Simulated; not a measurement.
All-electron atom: the nobelium ion No4+ in [Rn] 5f12.

Method: Dirac Kohn-Sham, PBE, spin-unpolarised, spherical densities, finite nucleus; open shells fill j = l - 1/2 first; Fermi nuclear charge, rms radius 5.9 fm (estimated from 0.836 A^(1/3) + 0.57 fm); computed with a radial shooting solver on a logarithmic mesh with Libxc functionals.

Energy parts (hartree):
| part | energy |
|---|---|
| total | -36756.3815 |
| kinetic | 48008.0841 |
| electron-nucleus | -97517.8362 |
| Hartree | 13334.8941 |
| exchange-correlation | -581.5234 |

Orbitals (lengths in bohr, moments of r in powers of bohr; r(max) is where P^2 peaks; r(90%) holds 90 % of the orbital's charge):
orbital  occ.  eigenvalue (hartree)  r(90%)    r(max)  small-component weight
1s1/2       2             -5494.653  0.0218  0.006636                1.63e-01
2s1/2       2             -1070.336  0.0764   0.04114                3.92e-02
2p1/2       2             -1037.773  0.0654   0.02831                3.96e-02
2p3/2       4             -799.4211  0.0810   0.03864                3.18e-02
3s1/2       2             -279.9869   0.186    0.1170                1.37e-02
3p1/2       2             -264.6437   0.178    0.1074                1.37e-02
3p3/2       4             -208.2638   0.207    0.1276                1.14e-02
3d3/2       4             -184.1527   0.184   0.09730                1.13e-02
3d5/2       6             -173.4947   0.191    0.1025                1.07e-02
4s1/2       2             -76.64733   0.387    0.2592                5.16e-03
4p1/2       2             -69.42283   0.387    0.2540                5.07e-03
4p3/2       4             -53.98099   0.441    0.2920                4.18e-03
4d3/2       4             -42.60504   0.442    0.2784                3.96e-03
4d5/2       6             -39.89648   0.457    0.2888                3.76e-03
4f5/2       6             -24.90767   0.448    0.2400                3.42e-03
4f7/2       8             -24.14627   0.455    0.2444                3.34e-03
5s1/2       2             -19.09423   0.770    0.5249                1.82e-03
5p1/2       2             -16.06168   0.797    0.5343                1.72e-03
5p3/2       4             -11.98862   0.913    0.6091                1.38e-03
5d3/2       4              -7.54930    1.01    0.6416                1.15e-03
5d5/2       6              -6.94830    1.05    0.6646                1.08e-03
6s1/2       2              -4.03243    1.67     1.089                4.60e-04
6p1/2       2              -3.08693    1.85     1.169                3.81e-04
6p3/2       4              -2.39441    2.19     1.372                2.72e-04
5f5/2       6              -2.01632    1.51    0.7692                6.34e-04
5f7/2       6              -1.92128    1.55    0.7850                6.05e-04

The highest occupied level is 5f7/2 at -52.281 eV. For comparison, the ionisation energy in NIST's Atomic Spectra Database is 60 eV (theoretical). In exact Kohn-Sham theory the highest level is minus the ionisation energy, but local and semilocal functionals leave it too shallow, through self-interaction and a potential that decays too fast; potentials with the right tail come closer. The density falls to 0.001 e/bohr^3 at r = 3.12 bohr. The electron density at the nucleus is 1.449e+07 e/bohr^3. Summed over all electrons, <r^2> = 43.64 bohr^2, which gives a Langevin (diamagnetic) susceptibility term of -34.6 x 10^-6 cm^3/mol.

Beside tabulated values, note that spin-unpolarised runs miss the spin-polarisation part of the exchange energy of open shells.

The calculation behind this took 0.17 s of wall time on one thread (processor not recorded).
